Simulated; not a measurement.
Results of a calculation; reference values are marked as such.
In8+, configuration [Ar] 3d10 4s2 4p4 4d7 (not the ground configuration).

Code: a radial shooting solver on a logarithmic mesh with Libxc functionals. Model: non-relativistic Kohn-Sham, BLYP, spin-polarised, spherical densities, point nucleus; open shells are filled with parallel spins first (spin-orbit coupling, left out, can overturn this in heavy ions); relativity is left out, which matters for an element this heavy.

Energy parts (hartree):
part                        energy
total                  -5719.12102
kinetic                 5717.28134
electron-nucleus      -13389.54117
Hartree                 2104.48073
exchange-correlation    -151.34192

Orbitals (lengths in bohr, moments of r in powers of bohr; <r^-3> diverges for s and p1/2):
orbital	occ.	eigenvalue (hartree)	<r>	<r^-3>	<1/r>	<r^2>
1s up	1	-990.4838	0.03105	-	48.48	0.001290
1s down	1	-990.4619	0.03105	-	48.48	0.001290
2s up	1	-149.7040	0.1343	-	11.06	0.02119
2s down	1	-149.6537	0.1343	-	11.06	0.02118
2p up	3	-140.1959	0.1146	3803	11.07	0.01597
2p down	3	-140.1475	0.1146	3804	11.07	0.01597
3s up	1	-32.60781	0.3613	-	3.977	0.1490
3s down	1	-32.56841	0.3611	-	3.977	0.1488
3p up	3	-28.71733	0.3524	687.1	3.898	0.1439
3p down	3	-28.67213	0.3522	686.8	3.899	0.1437
3d up	5	-21.50895	0.3235	109.0	3.756	0.1241
3d down	5	-21.45253	0.3232	109.0	3.756	0.1238
4s up	1	-9.09615	0.8429	-	1.633	0.7993
4s down	1	-8.86593	0.8446	-	1.631	0.8036
4p up	3	-7.76359	0.8791	136.7	1.543	0.8751
4p down	1	-7.53763	0.8826	136.2	1.539	0.8834
4d up	5	-5.49288	0.9739	17.50	1.349	1.091
4d down	2	-5.28359	0.9846	17.21	1.337	1.118
5s up	0	-3.71907	1.763	-	0.7587	3.455
5s down	0	-3.65102	1.788	-	0.7456	3.555
5p up	0	-3.27564	1.886	34.11	0.7064	3.966
5p down	0	-3.21833	1.916	32.90	0.6943	4.086
4f up	0	-3.05904	1.252	1.857	0.9685	1.850
4f down	0	-2.90344	1.309	1.728	0.9344	2.032
5d up	0	-2.54875	2.174	4.434	0.6126	5.298
5d down	0	-2.50777	2.208	4.355	0.6046	5.462

The highest occupied level is 4d down at -143.77 eV. Virial ratio -V/T = 2.00032. The electron density at the nucleus is 8.275e+04 e/bohr^3.

Run time: the run behind this needed 0.19 s of wall time on one thread (processor not recorded).
